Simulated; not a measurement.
Values are calculated unless marked as measured or tabulated.
Task: Md3+, configuration [Rn] 5f12. Code: a radial shooting solver on a logarithmic mesh with Libxc functionals. Model: Dirac Kohn-Sham, PBE, spin-unpolarised, spherical densities, point nucleus; open shells fill j = l - 1/2 first. Some entries of the table are withheld. Estimate them.

orbital  occ.  eigenvalue (hartree)  <r> (bohr)  r(max) (bohr)
1s1/2       2             -5375.428     0.01177       0.006739
2s1/2       2             -1042.224     0.04853        0.04172
2p1/2       2             -1007.176     0.03875        0.02889
2p3/2       4             -780.4275     0.05031        0.03909
3s1/2       2             -271.3651      0.1271         0.1186
3p1/2       2             -255.5847      0.1188         0.1092
3p3/2       4             -202.0595      0.1395         0.1292
3d3/2       4             -178.3307      0.1196        0.09856
3d5/2       6             -168.1537      0.1255         0.1037
4s1/2       2                   (1)      0.2741         0.2629
4p1/2       2             -66.22251      0.2712         0.2582
4p3/2       4             -51.62622      0.3103         0.2959
4d3/2       4             -40.46966         (2)            (3)
4d5/2       6             -37.90013         (4)            (5)
4f5/2       6             -23.19893      0.2971         0.2438
4f7/2       8             -22.48090      0.3024         0.2482
5s1/2       2             -17.78318      0.5558         0.5337
5p1/2       2                   (6)      0.5723         0.5445
5p3/2       4                   (7)      0.6543         0.6191
5d3/2       4              -6.64952      0.7132         0.6536
5d5/2       6              -6.08804      0.7409         0.6768
6s1/2       2              -3.35683       1.217          1.114
6p1/2       2              -2.44973       1.346            (8)
6p3/2       4              -1.83709       1.600            (9)
5f5/2       6              -1.34467        (10)         0.7930
5f7/2       6              -1.26143        (11)         0.8097

Result: 
(1) 4s1/2 eigenvalue (hartree): -73.49330
(2) 4d3/2 <r> (bohr): 0.3037
(3) 4d3/2 r(max) (bohr): 0.2824
(4) 4d5/2 <r> (bohr): 0.3148
(5) 4d5/2 r(max) (bohr): 0.2927
(6) 5p1/2 eigenvalue (hartree): -14.77934
(7) 5p3/2 eigenvalue (hartree): -10.96627
(8) 6p1/2 r(max) (bohr): 1.204
(9) 6p3/2 r(max) (bohr): 1.416
(10) 5f5/2 <r> (bohr): 1.021
(11) 5f7/2 <r> (bohr): 1.053

The calculation behind this needed 0.2 s (wall time) on one thread (processor not recorded).
